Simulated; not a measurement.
C2H5NSe can be A, `C1NC[Se]1`, or B, `CC(N)=[Se]`.

Computed with an electronic-structure code on PBE0-D4/def2-TZVP structures; ΔE is electronic, products minus reactants. CCSD(T)/CBS is the MP2 limit (def2-TZVPP, def2-QZVPP) plus CCSD(T) − MP2 in def2-TZVPP, frozen cores. DFT in def2-TZVPP. For Se outer-core shells are correlated without core-valence functions, which leaves a few kJ/mol of doubt a bond. Scalar relativity is left out up to krypton. Each species was taken in one conformer, which may not be the lowest.

Question: Which is lower in electronic energy at CCSD(T)/CBS, and by how much? (An estimate is asked.)

Answer: the program gave: B, by 122.1 kJ/mol.

Question: Give E(B) − E(A) in kJ/mol with BLYP-D4, r2SCAN-D4, PBE-D4, HF/def2-TZVPP, MP2/def2-TZVPP, LDA (SPW92), CCSD/def2-TZVPP. (Best estimate.)

Answer: The calculation gave: BLYP-D4 -143.0, r2SCAN-D4 -140.3, PBE-D4 -129.7, HF/def2-TZVPP -135.7, MP2/def2-TZVPP -118.4, LDA (SPW92) -129.4, CCSD/def2-TZVPP -114.1. None reverses the order clearly.

Question: Does the order hold for the free energy at 298.15 K (harmonic terms from PBE0-D4)? (An estimate is asked.)

Answer: the program gave: Yes: G(B) − G(A) = -129.7 kJ/mol, for one conformer each. Modes under 60 cm⁻¹, often nearly free rotors, make the harmonic entropy too high.

Largest T1 diagnostic: 0.016.

From BLYP to BHLYP (50 % exact exchange), in def2-TZVPP and without D4, E(B) − E(A) moves by +12.5 kJ/mol. Leaving LDA and LC-ωPBE aside and taking each functional with its dispersion term where it has one, the values, not all of them listed here, spread over 28.6 kJ/mol, from BLYP-D4 to ωB97X-V.

Wall times of runs on species here (9 atoms): BLYP-D4/def2-TZVPP single point (2 runs), 1.6 to 2.1 s each; LC-wPBE/def2-TZVPP single point (2 runs), 2.1 to 2.9 s each; r2SCAN-D4/def2-TZVPP single point (2 runs), 4.2 to 4.7 s each; wB97X-V/def2-TZVPP single point (2 runs), 6.5 to 8 s each; PBE0-D4/def2-TZVP relaxation (2 runs), 18 to 63 s each; PBE0-D4/def2-TZVP vibrational analysis (2 runs), 57 s to 1.8 min each. They ran on 4 threads of Arm Neoverse V1. The hosts were shared with other jobs. The program was a development build.
